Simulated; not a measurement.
Reactions of `OB(O)[SiH3]`.

Program: an electronic-structure code. Geometries: PBE0-D4/def2-TZVP. ΔE: electronic, gas phase. CCSD(T)/CBS is the MP2 limit (def2-TZVPP, def2-QZVPP) plus CCSD(T) − MP2 in def2-TZVPP, frozen cores. This one scheme is used for every species. Functionals use def2-TZVPP. B3LYP here is the variant with VWN-RPA as its local correlation; programs differ in this. Elements past krypton have def2 core potentials. For Sb, Se, Te outer-core shells are correlated without core-valence functions, which leaves a few kJ/mol of doubt a bond. Scalar relativity is left out up to krypton. One conformer a species, not always the lowest.

```csv
reaction,CCSD(T)/CBS(def2) (kJ/mol)
`OB(O)[SiH3]` + `CC[TeH]` → `CC[Te]B(O)O` + SiH₄,?
`OB(O)[SiH3]` + `C=C=C(F)Cl` → `FC(Cl)=C=C[SiH3]` + `OBO`,?
`OB(O)[SiH3]` + `[Cl][SbH2]` → `OB([SiH3])Cl` + `[OH][SbH2]`,90
`OB(O)[SiH3]` + `N[SiH2][SiH2]Cl` → `[SiH3]N[SiH2][SiH2]Cl` + `OBO`,-91
`OB(O)[SiH3]` + `NC(Cl)=[Se]` → `[SiH3]NC(Cl)=[Se]` + `OBO`,-85
`OB(O)[SiH3]` + `CC[SeH]` → `CC[Se]B(O)O` + SiH₄,-92
```

(1) Fill in the missing values. (Estimate.)

Largest T1 diagnostic: 0.016, for `NC(Cl)=[Se]`.

Answers

(1) Computed: `OB(O)[SiH3]` + `CC[TeH]` → `CC[Te]B(O)O` + SiH₄: -76.9 kJ/mol; `OB(O)[SiH3]` + `C=C=C(F)Cl` → `FC(Cl)=C=C[SiH3]` + `OBO`: -43.6 kJ/mol.

Wall times of runs on species here: PBE0-D4/def2-TZVP vibrational analysis (12 runs), 9 s to 4 min each. They ran on 2 to 4 threads of various AMD EPYC and Arm Neoverse processors (where recorded). Some shared hosts; development build.
